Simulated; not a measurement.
Reactions of H8N2O2Si2 (`N[SiH2][Si](N)(O)O`).

Isolated molecules relaxed with PBE0-D4/def2-TZVP; ΔE leaves out vibrations. CCSD(T)/CBS adds triple-zeta CCSD(T) − MP2 to the extrapolated MP2 energy (def2 sets, frozen cores). This one scheme is used for every species. Functionals use def2-TZVPP. B3LYP here is the variant with VWN-RPA as its local correlation; programs differ in this. One conformer a species, not always the lowest.

```json
{"reaction": "`N[SiH2][Si](N)(O)O` + `NCN` → `NCN[SiH2]N` + `N[SiH](O)O`", "CCSD(T)/CBS(def2) (kJ/mol)": "?"}
{"reaction": "`N[SiH2][Si](N)(O)O` + CH₃OH → `CO[SiH2]N` + `N[SiH](O)O`", "CCSD(T)/CBS(def2) (kJ/mol)": "-126"}
{"reaction": "`N[SiH2][Si](N)(O)O` + `CCN` → `CC(N)[SiH2]N` + `N[SiH](O)O`", "CCSD(T)/CBS(def2) (kJ/mol)": "-5"}
{"reaction": "`N[SiH2][Si](N)(O)O` + `C[SiH](N)Cl` → `N[SiH2]C[SiH](N)Cl` + `N[SiH](O)O`", "CCSD(T)/CBS(def2) (kJ/mol)": "-35"}
{"reaction": "`N[SiH2][Si](N)(O)O` + `O[SiH3]` → `N[SiH2]O[SiH3]` + `N[SiH](O)O`", "CCSD(T)/CBS(def2) (kJ/mol)": "-143"}
```

**Question.** Fill in the missing values. (Best estimate.)

**Answer.** The program gave: `N[SiH2][Si](N)(O)O` + `NCN` → `NCN[SiH2]N` + `N[SiH](O)O`: -79.5 kJ/mol.

Largest T1 diagnostic: 0.012, for `N[SiH2][Si](N)(O)O`.

Wall-clock times of runs on species here: PBE0-D4/def2-TZVP vibrational analysis (7 runs), 22 s to 1.7 min each. They ran on 2 to 4 threads of AMD EPYC 7R13 or Arm Neoverse V1 (where recorded), plus one NVIDIA H100 GPU for one of the runs. Some shared hosts and GPUs; development build.
